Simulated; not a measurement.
Reactions of C2H5F2N, SMILES `NCC(F)F`.

Gas-phase electronic energies from the program, PBE0-D4/def2-TZVP geometries. CBS: MP2 limit from def2 TZ/QZ plus the TZ coupled-cluster correction, frozen cores. This one scheme is used for every species, atoms too. Functionals use def2-TZVPP. Open shells (•) are unrestricted, without spin–orbit coupling. Spin–orbit coupling would lower the free atoms: a little for C, F. Elements past krypton have def2 core potentials. For In outer-core shells are correlated without core-valence functions, so the limit isn't a true one: a few kJ/mol of doubt a bond, and 10 to 20 or more in all where bonds break to atoms. Each species was taken in one conformer, which may not be the lowest.

```csv
reaction,CCSD(T)/CBS(def2) (kcal/mol)
`NCC(F)F` + `[OH][InH2]` → `NC[O][InH2]` + `FCF`,?
`NCC(F)F` + `OCF` → `FCOCC(F)F` + NH₃,2.7
`NCC(F)F` + `N[SiH3]` → `FC(F)N[SiH3]` + CH₃NH₂,?
`NCC(F)F` + `OCO` → `NCOCO` + `FCF`,?
`NCC(F)F` → 2 C• + 2 F• + 5 H• + N•,904.5
`NCC(F)F` → `[CH]F` + `NCF`,92.2
`NCC(F)F` → `FCNCF`,5.0
`NCC(F)F` + H₂ → `FCF` + CH₃NH₂,-5.4
`NCC(F)F` → `F[C]F` + CH₃NH₂,64.1
`NCC(F)F` → `F[CH]F`• + `[CH2]N`•,94.9
```

**Question.** Fill in the missing values. (An estimate is asked.)

**Answer.** The calculation gave: `NCC(F)F` + `[OH][InH2]` → `NC[O][InH2]` + `FCF`: +12.5 kcal/mol; `NCC(F)F` + `N[SiH3]` → `FC(F)N[SiH3]` + CH₃NH₂: +4.0 kcal/mol; `NCC(F)F` + `OCO` → `NCOCO` + `FCF`: +14.5 kcal/mol.

Largest T1 diagnostic: 0.018, for `[CH]F`.

Wall-clock times of runs on species here (2 to 12 atoms): PBE0-D4/def2-TZVPP single point (19 runs), 0.05 to 4.3 s each on 2 to 4 threads, plus one NVIDIA H100 GPU for one of the runs; PBE0-D4/def2-TZVP vibrational analysis (12 runs), 0.15 to 50 s each on 2 to 4 threads. They ran on various AMD EPYC and Arm Neoverse processors (where recorded). Some hosts and some GPUs were shared with other jobs. The program was a development build.
